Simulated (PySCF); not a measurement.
B(H)(Cl)2(MeCN) (C₂H₄BCl₂N), SMILES CC#N.ClBCl (of its parts, which are bonded in the computed structure), neutral, multiplicity 1.

The structure is a stationary point at B3LYP-D3(BJ)/def2-SVP. The structure was generated by enumeration; whether it is a known compound was not checked.

Calculation: PBE/def2-TZVP run with PySCF.

Symmetry labels are those of the subgroup Cs that the program uses (full group Cs).

List the valence orbital energies around the gap with their symmetry. (The exact figures need the calculation; the answer reports its results.)


```csv
orbital,symmetry,energy (eV)
HOMO−7,A",-10.66
HOMO−6,A',-10.41
HOMO−5,A",-8.69
HOMO−4,A',-8.63
HOMO−3,A',-6.96
HOMO−2,A",-6.65
HOMO−1,A",-6.31
HOMO,A',-6.22
LUMO,A",-2.33
LUMO+1,A',-2.28
LUMO+2,A',-0.82
LUMO+3,A',1.16
```
